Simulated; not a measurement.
Reactions of `C[CH2][Al]([CH3])[OH]`.

Gas-phase electronic energies from the program, PBE0-D4/def2-TZVP geometries. CCSD(T)/CBS adds triple-zeta CCSD(T) − MP2 to the extrapolated MP2 energy (def2 sets, frozen cores). This one scheme is used for every species. Functionals use def2-TZVPP. B3LYP here is the variant with VWN-RPA as its local correlation; programs differ in this. Open shells (•) are unrestricted, without spin–orbit coupling. For Br, Ga, Mg, Se outer-core shells are correlated without core-valence functions, which leaves a few kJ/mol of doubt a bond. Scalar relativity is left out up to krypton. One conformer a species, not always the lowest. Close contacts that the SMILES don't draw, and that count in the energies: Ga···O 2.10 Å in `[CH3][Al]([OH])[Se][GaH2]`.

```
                                                                    reaction  CCSD(T)/CBS(def2) (eV)
                `C[CH2][Al]([CH3])[OH]` + HBr → `[CH3][Al]([OH])[Br]` + `CC`                   -1.97
               `C[CH2][Al]([CH3])[OH]` + NH₃ → `[CH3][Al]([NH2])[OH]` + `CC`                       ?
                `C[CH2][Al]([CH3])[OH]` → `[CH2][Al]([CH3])[OH]`• + `[CH3]`•                    3.81
        `C[CH2][Al]([CH3])[OH]` + `OC[SeH]` → `COC[SeH]` + `C[CH2][AlH][OH]`                    0.86
              `C[CH2][Al]([CH3])[OH]` + H₂Se → `[CH3][Al]([OH])[SeH]` + `CC`                   -1.47
                      `C[CH2][Al]([CH3])[OH]` + H₂ → `[CH3][AlH][OH]` + `CC`                       ?
     `C[CH2][Al]([CH3])[OH]` + `O[SiH3]` → `[CH3][Al]([OH])[O][SiH3]` + `CC`                   -1.90
`C[CH2][Al]([CH3])[OH]` + `[OH][MgH]` → `C[O][MgH]` + `[CH3][Al]([CH3])[OH]`                    0.43
             `C[CH2][Al]([CH3])[OH]` → `[CH2]` (triplet) + `C[CH2][AlH][OH]`                    4.98
`C[CH2][Al]([CH3])[OH]` + `[GaH2][SeH]` → `[CH3][Al]([OH])[Se][GaH2]` + `CC`                       ?
```

Question: Fill in the missing values. (An estimate is asked.)

Answer: The calculation gave: `C[CH2][Al]([CH3])[OH]` + NH₃ → `[CH3][Al]([NH2])[OH]` + `CC`: -1.11 eV; `C[CH2][Al]([CH3])[OH]` + H₂ → `[CH3][AlH][OH]` + `CC`: -0.34 eV; `C[CH2][Al]([CH3])[OH]` + `[GaH2][SeH]` → `[CH3][Al]([OH])[Se][GaH2]` + `CC`: -1.85 eV.

Largest T1 diagnostic: 0.012, for `[GaH2][SeH]`.

Wall times of runs on species here (2 to 14 atoms): PBE0-D4/def2-TZVPP single point (23 runs), 0.05 to 7 s each on 2 to 4 threads, plus one NVIDIA H100 GPU for one of the runs; PBE0-D4/def2-TZVP relaxation (23 runs), 0.15 s to 1.9 min each on 2 to 4 threads, plus one NVIDIA H100 GPU for one of the runs; CCSD(T)/def2-TZVPP single point (23 runs), 0.1 s to 3.7 min each on 2 to 4 threads, plus one NVIDIA H100 GPU for one of the runs; PBE0-D4/def2-TZVP vibrational analysis (22 runs), 0.15 s to 4.7 min each on 2 to 4 threads, plus one NVIDIA H100 GPU for one of the runs. They ran on various AMD EPYC, Arm Neoverse and Intel Xeon processors (where recorded). Some hosts and some GPUs were shared, so the times are rough. The program was a development build.
